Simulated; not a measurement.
`CB(C)[SiH3]` + NH₃ → `CB(N)[SiH3]` + CH₄ at 700 K and 1 bar (ligand exchange at a B–C bond).

Program: an electronic-structure code. Geometries: PBE0-D4/def2-TZVP. ΔE: electronic, gas phase. CCSD(T)/CBS is the MP2 limit (def2-TZVPP, def2-QZVPP) plus CCSD(T) − MP2 in def2-TZVPP, frozen cores. This one scheme is used for every species. One conformer a species, not always the lowest.

```json
{"species": "`CB(C)[SiH3]`", "CCSD(T)/CBS energy (Eh)": "-395.38582", "H − E (kJ/mol)": "351.8", "S (J/(mol·K))": "489.8"}
{"species": "NH₃", "CCSD(T)/CBS energy (Eh)": "-56.50880", "H − E (kJ/mol)": "116.9", "S (J/(mol·K))": "226.5"}
{"species": "`CB(N)[SiH3]`", "CCSD(T)/CBS energy (Eh)": "-411.48616", "H − E (kJ/mol)": "325.3", "S (J/(mol·K))": "460.3"}
{"species": "CH₄", "CCSD(T)/CBS energy (Eh)": "-40.46206", "H − E (kJ/mol)": "145.9", "S (J/(mol·K))": "224.0"}
```

H − E and S are ideal-gas, rigid-rotor, harmonic terms from PBE0-D4/def2-TZVP, for one conformer and one mirror image of each species. 1 Eh = 2625.50 kJ/mol, R = 8.31446 J/(mol·K).

Q: By hand: ΔE, ΔH, ΔS and ΔG.

A: ΔE = (-411.48616) + (-40.46206) − (-395.38582) − (-56.50880) = -0.05360 Eh = -140.7 kJ/mol. Δ(H − E) = 325.3 + 145.9 − 351.8 − 116.9 = 2.5, so ΔH = -138.2 kJ/mol. ΔS = 460.3 + 224.0 − 489.8 − 226.5 = -32.0 J/(mol·K). ΔG = -138.2 − 700 × (-32.0)/1000 = -115.8 kJ/mol.

Q: By hand: the equilibrium constant, and the temperature at which ΔG would vanish if ΔH and ΔS stayed fixed.

A: log₁₀ K = −ΔG/(RT ln 10) = 8.6. ΔG = 0 at ΔH/ΔS = 4319 K, far beyond where these terms or the molecules hold.

ΔH outweighs TΔS. A doubt of 5 kJ/mol in ΔE shifts log₁₀ K by 0.4 here. Other conformers and mirror images would add mixing entropy, several J/(mol·K) or more a flexible species. Modes under 60 cm⁻¹, often nearly free rotors, make the harmonic entropy too high. These are equilibria of isolated gas molecules and say nothing of rates. Largest T1 diagnostic: 0.013 (customary marks: 0.02 for closed shells, 0.045 for open ones).

Wall-clock times of runs on species here (4 to 13 atoms): PBE0-D4/def2-TZVPP single point (4 runs), 0.25 to 5 s each; PBE0-D4/def2-TZVP relaxation (4 runs), 0.85 to 54 s each; MP2/def2-QZVPP single point (2 runs), 18 to 39 s each; PBE0-D4/def2-TZVP vibrational analysis (4 runs), 1.7 s to 3.9 min each. They ran on 2 to 4 threads of various AMD EPYC and Arm Neoverse processors (where recorded). Some hosts were shared with other jobs. The program was a development build.
